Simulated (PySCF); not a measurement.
Compound: C₇H₆ClS (doublet state).
Numbering: `[CH3:1]/[C:2]([Cl:3])=[C:4]/[c:5]1[cH:6][cH:7][cH:8][s:9]1` (hydrogens: H10, H11, H12 on C1; H13 on C6; H14 on C7; H15 on C8)

Level of theory: PySCF 2.14.0, UKS B3LYP, pcH-1 on C Cl H S, non-relativistic, mean-field spin-orbit, GIAO. Isolated species at its GFN2-xTB geometry, gas phase. A GFN2-xTB geometry isn't a minimum of the functional, and hyperfine couplings can be far from their values at a DFT geometry. Stability of the SCF solution: not tested. ⟨S²⟩ is 0.778 where a pure state has 0.75.

Problem. What is the g tensor, term by term?

Solution. 
| Δg (ppm) | 1 | 2 | 3 |
| --- | --- | --- | --- |
| relativistic mass correction | -179 | -179 | -179 |
| gauge correction | 39 | -5 | 36 |
| orbital Zeeman/spin–orbit | -379 | 790 | 2249 |
| total | -519 | 607 | 2106 |

So g = 2.00180, 2.00293, 2.00443 and g_iso = 2.00305; the tensor is rhombic: the two nearest values differ by 43 % of g3 − g1. Axes: g1 points within 9° of the C8–S9 bond and g3 points within 5° of the C6–H13 bond.

Problem. What effective moment and Curie constant follow for a powder?

Solution. With the mean of g² = 4.0122 and S(S+1) = 0.75: μ_eff = √(⟨g²⟩S(S+1)) = 1.735 μB and χT = 0.12505·⟨g²⟩·S(S+1) = 0.376 cm³ K/mol (cgs; spin-Hamiltonian part alone).

Problem. At 94.372 GHz, how far is the centre of the isotropic spectrum from where a free electron (g = 2.002319) resonates?

Solution. B = hν/(g μB) with μB/h = 13.99624 MHz/mT gives 3367.43 mT for the free electron and 3366.20 mT at g_iso, 1.23 mT lower.

Problem. What are the electron Larmor frequencies g μB B/h along the three axes at 330 mT?

Solution. 9.2458, 9.2510, 9.2580 GHz for g1, g2 and g3, a range of 12.1 MHz.

Problem. In a frozen sample, at which fields do the three g values resonate at 9.5, 34, 94 and 263 GHz (hyperfine left aside), and which band first spreads them over more than twice a line width of 0.3 mT?

Solution. 
```
band    GHz  B(g3) mT  B(g2) mT  B(g1) mT  spread mT
   X    9.5    338.63    338.88    339.07       0.44
   Q   34.0   1211.93   1212.84   1213.52       1.59
   W   94.0   3350.63   3353.14   3355.02       4.39
   J  263.0   9374.64   9381.65   9386.93      12.29
```

The spread grows in proportion to the frequency. Q band is the first where it exceeds 0.6 mT.

The Mulliken spin populations are largest on C4 (+0.55), C6 (+0.36), C8 (+0.34) and C5 (-0.18). Three atoms exceed +0.15. The positive populations add up to 1.42 and the negative ones to -0.42, together 2S = 1.

The HOMO–LUMO gaps are 4.44 eV among the α and 4.23 eV among the β orbitals.

The PySCF run behind this (15 atoms in its input) took 3 min on one thread of Arm Neoverse V1, with a peak memory of 1.1 GiB. The host was shared with other jobs, which can slow a run.
